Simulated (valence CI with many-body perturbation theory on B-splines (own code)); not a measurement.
Valence orbitals of Md⁶²⁺

Calculated by relativistic CI+MBPT: three valence electrons over a frozen Dirac-Fock core [Kr], radial functions for each j: 9 s, 9 p, 10 d, 8 f, 5 g, 3 h, 1 i, with the one-electron correlation potential Σ1, the two-electron term Σ2, the three-electron term Σ3, Breit, model QED; selected CI, second order for the rest (own B-spline code, finite nucleus).

No measured spectrum was set against this ion. As an estimate, large intervals hold to a few tenths of a per cent, small ones and those within an open d or f shell to about a per cent. The list stops below the first excitations out of the core. Only levels of the ground parity were solved; by the run's estimate the other parity begins above the list, which can be wrong where configurations are misplaced.

These are the spectroscopic orbitals of the CI (the correlating ones are not listed), shaped by the core and the other valence electrons. h is the expectation value of the core's Dirac-Fock operator, without the valence repulsion; Σ1 is computed up to l = 3 at one energy for each symmetry, that of its lowest orbital but kept below the first core excitation, so for empty shells it is not the orbital's own correlation shift; Breit and QED include the response of the core.

| Orbital | h (hartree) | Σ1 (cm⁻¹) | Breit (cm⁻¹) | QED (cm⁻¹) | ⟨r⟩ (bohr) |
| --- | --- | --- | --- | --- | --- |
| 5s1/2 | -114.2 | -13770 | 22871 | 16868 | 0.4358 |
| 6s1/2 | -75.019 | -5567 | 11993 | 9062 | 0.6621 |
| 7s1/2 | -53.083 | -2934 | 6964 | 5398 | 0.9366 |
| 5p1/2 | -110.86 | -14486 | 34973 | 2695 | 0.4347 |
| 6p1/2 | -73.191 | -6021 | 18764 | 1476 | 0.6643 |
| 7p1/2 | -51.977 | -3214 | 10886 | 889 | 0.9422 |
| 5p3/2 | -102.46 | -11149 | 16860 | 3271 | 0.4725 |
| 6p3/2 | -68.653 | -4920 | 9313 | 1827 | 0.7097 |
| 7p3/2 | -49.243 | -2701 | 6489 | 1115 | 0.9957 |
| 4d3/2 | -160.74 | -26460 | 33937 | -2141 | 0.2646 |
| 5d3/2 | -97.52 | -13382 | 15414 | -765 | 0.4638 |
| 6d3/2 | -65.944 | -6217 | 8475 | -395 | 0.7086 |
| 4d5/2 | -157.1 | -24627 | 21548 | -384 | 0.2721 |
| 5d5/2 | -95.836 | -12930 | 9940 | 6.5 | 0.4729 |
| 6d5/2 | -65.012 | -5946 | 5521 | 26.0 | 0.7196 |
| 4f5/2 | -145.63 | -50780 | 13223 | -2410 | 0.2436 |
| 5f5/2 | -90.799 | -13242 | 5955 | -947 | 0.4518 |
| 4f7/2 | -144.49 | -41511 | 5360 | -1589 | 0.2469 |
| 5f7/2 | -90.251 | -12288 | 2495 | -570 | 0.4555 |
| 5g7/2 | -86.467 |  | 305 | -496 | 0.4144 |
| 5g9/2 | -86.246 |  | -712 | -323 | 0.4163 |

Among the shells of the start configuration 4d3, Σ1 is largest in size for 4d3/2, where it is 0.075 % of h.

Lowest root of each symmetry, sizes in configuration state functions:

| J | Parity | Roots | Reference | Variational | Second order | Change by selected CI (cm⁻¹) | Change by second order (cm⁻¹) |
| --- | --- | --- | --- | --- | --- | --- | --- |
| 1/2 | even | 2 | 37 | 3370 | 5101 | -3237 | -2 |
| 3/2 | even | 5 | 66 | 6501 | 8904 | -3521 | -1 |
| 5/2 | even | 5 | 80 | 7804 | 11849 | -2469 | -1 |
| 7/2 | even | 3 | 77 | 7430 | 13312 | -3095 | -3 |
| 9/2 | even | 3 | 66 | 6767 | 12398 | -3051 | -2 |
| 11/2 | even | 1 | 44 | 4703 | 11099 | -3047 | -3 |

Timing: the calculation behind this took 52 s (wall time) on one thread of Arm Neoverse V2. The host was shared with other jobs, which can slow a run.
